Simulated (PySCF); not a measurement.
Cost against size for one kind of job: PySCF, GIAO PBE0/pcSseg-1 NMR shielding, non-relativistic, gas phase; work: shieldings, ring-centre shieldings, charges and field gradients. Hardware: one thread, Arm Neoverse N1, shared host. Times come from a shared host and carry two figures at best.

```tsv
species (SMILES)	atoms	electrons	basis functions	SCF cycles	wall time
O=S1(=O)CCCC1	15	64	166	14	?
C=CCc1cccs1	16	66	183	14	45 s
CC1=CC[Si@@H](P)C1	18	70	188	13	53 s
C/C([SiH3])=P\C1CC1	18	70	188	14	51 s
[NH2][GeH2][C@@H]1CC[C@H]1O	18	82	198	12	?
COC1=C(C)O[Si@H](F)[SiH2]1	18	86	212	14	75 s
C=Cn1nnc(C)c1OC	19	74	215	14	70 s
CC[C@@H]1CCP(C)C1	23	72	218	13	?
C[C@H]1[SiH2]C=C1C#CC(Cl)Cl	18	98	231	15	91 s
```

Task: Estimate the withheld figures.

Result: `O=S1(=O)CCCC1`: 33 s; `[NH2][GeH2][C@@H]1CC[C@H]1O`: 58 s; `CC[C@@H]1CCP(C)C1`: 76 s.

Task: Which species took longest, and how many times the shortest run?

Result: `C[C@H]1[SiH2]C=C1C#CC(Cl)Cl`, at 91 s: about 2.8 times the shortest (33 s).
